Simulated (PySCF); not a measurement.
Species: C₃H₉NSi.
Bonds: C1–C2 (double), C2–C3, C3–N4, N4–Si5. Hydrogens: H6, H7 on C1; H8 on C2; H9, H10 on C3; H11 on N4; H12, H13, H14 on Si5.

Computed by this run: PBE0-D3(BJ)/def2-SVP geometry optimisation, gas phase in PySCF 2.14.0; density fitting, grid level 1; the optimiser is geomeTRIC in internal coordinates, started from a GFN2-xTB structure with every atom displaced at random (about 0.01 Å).

Step 0: E = -12609.8591 eV
```
atom  x, y, z in Å  |  force x, y, z in eV/Å
C1     -2.6296    0.1389    0.1355   -1.825   1.639  -0.026
C2     -1.4883    0.4779   -0.3993    1.648   0.169  -0.581
C3     -0.3123   -0.4282   -0.4504    1.291   0.527   1.519
N4      0.9036    0.2352    0.1078   -2.892  -0.154   0.621
Si5     2.4782   -0.0979   -0.3930    0.286  -0.003   0.360
H6     -2.8342   -0.8029    0.5569   -0.109  -1.572   0.660
H7     -3.4666    0.8523    0.1493    0.106  -0.128   0.014
H8     -1.2950    1.4687   -0.8218   -0.199   0.106  -0.015
H9     -0.0651   -0.6707   -1.4626    0.100  -0.401  -1.221
H10    -0.5216   -1.3685    0.0960   -0.112  -0.032  -0.196
H11     0.6958    0.5371    1.0654    0.431  -0.043  -0.400
H12     2.9722   -1.4515   -0.0844    0.326  -0.499   0.039
H13     3.2527    0.9012    0.3358    0.697   0.350   0.201
H14     2.4848    0.0984   -1.8272    0.252   0.041  -0.975
```

Step 1: E = -12610.1156 eV
```
atom  x, y, z in Å  |  force x, y, z in eV/Å
C1     -2.6598    0.1902    0.1531    0.027  -0.314   0.137
C2     -1.4992    0.4889   -0.4310   -0.015  -0.001   0.036
C3     -0.3121   -0.4252   -0.4593    0.008  -0.100  -0.230
N4      0.8455    0.1703    0.1746    0.109  -0.062  -0.172
Si5     2.4780   -0.0668   -0.3565    0.101  -0.105  -0.070
H6     -2.8142   -0.7812    0.6541    0.043   0.236  -0.139
H7     -3.4997    0.8849    0.1598   -0.081   0.084  -0.010
H8     -1.3615    1.4670   -0.9064    0.030   0.018  -0.008
H9     -0.0527   -0.6527   -1.5188   -0.030   0.125   0.262
H10    -0.6047   -1.3978   -0.0170    0.040  -0.031   0.056
H11     0.7053    0.3879    1.1542   -0.104   0.061   0.051
H12     3.0872   -1.4053   -0.0249   -0.035   0.045  -0.008
H13     3.3447    0.9730    0.2759   -0.041   0.014   0.021
H14     2.5177    0.0568   -1.8500   -0.052   0.027   0.075
```

Step 2: E = -12610.1220 eV
```
atom  x, y, z in Å  |  force x, y, z in eV/Å
C1     -2.6657    0.2028    0.1572    0.013  -0.107   0.025
C2     -1.4952    0.4742   -0.4205   -0.013   0.094  -0.035
C3     -0.3149   -0.4488   -0.4587   -0.032  -0.099  -0.075
N4      0.8479    0.1475    0.1598    0.044   0.002   0.103
Si5     2.4865   -0.0630   -0.3609   -0.002  -0.041  -0.040
H6     -2.8466   -0.7612    0.6475    0.003   0.027  -0.011
H7     -3.4902    0.9212    0.1591    0.024   0.000  -0.009
H8     -1.3384    1.4513   -0.8940    0.027   0.011   0.005
H9     -0.0610   -0.6674   -1.5132   -0.037   0.025   0.023
H10    -0.5986   -1.4223   -0.0097    0.015   0.005   0.014
H11     0.6964    0.3750    1.1373   -0.013   0.063  -0.010
H12     3.1158   -1.3894   -0.0325   -0.005   0.007  -0.005
H13     3.3200    0.9947    0.2857   -0.016   0.001   0.014
H14     2.5185    0.0753   -1.8493   -0.007   0.012   0.001
```

Task: Estimate the geometry and energy of step 3. (The exact step hangs on the optimiser's Hessian estimate; all steps are aligned on step 2, rigid shifts and turns removed.)

Result: E = -12610.1224 eV, largest force 0.245 eV/Å
```
atom  x, y, z in Å  |  force x, y, z in eV/Å
C1     -2.6538    0.1882    0.1488   -0.101   0.210  -0.075
C2     -1.4874    0.4873   -0.4232   -0.030  -0.118   0.057
C3     -0.3116   -0.4408   -0.4512    0.009   0.050   0.049
N4      0.8468    0.1613    0.1706    0.049  -0.035   0.083
Si5     2.4768   -0.0735   -0.3639   -0.009   0.055   0.047
H6     -2.8249   -0.7806    0.6240    0.008  -0.087   0.045
H7     -3.4874    0.8975    0.1555    0.025  -0.035   0.003
H8     -1.3289    1.4691   -0.8876    0.000  -0.030   0.027
H9     -0.0533   -0.6568   -1.5005    0.014  -0.042  -0.113
H10    -0.5940   -1.4128    0.0030   -0.017   0.033  -0.020
H11     0.6910    0.4082    1.1438    0.008   0.029  -0.066
H12     3.0938   -1.4042   -0.0385    0.009  -0.022  -0.009
H13     3.3187    0.9801    0.2778    0.022  -0.008   0.002
H14     2.4888    0.0670   -1.8507    0.014   0.000  -0.031
```

The energy changes by -0.0005 eV. The first-order estimate −F·Δx gives -0.0060 eV and the mean of the old and new forces, exact on a quadratic surface, -0.0004 eV. The step makes an angle of 74° with the force vector and moves no atom by more than 0.037 Å.

What follows is the cost of the whole optimisation. Hardware: one thread of an Arm Neoverse V2, no GPU, shared host. Cost: 34 s of wall time, 0.50 GiB resident at most.
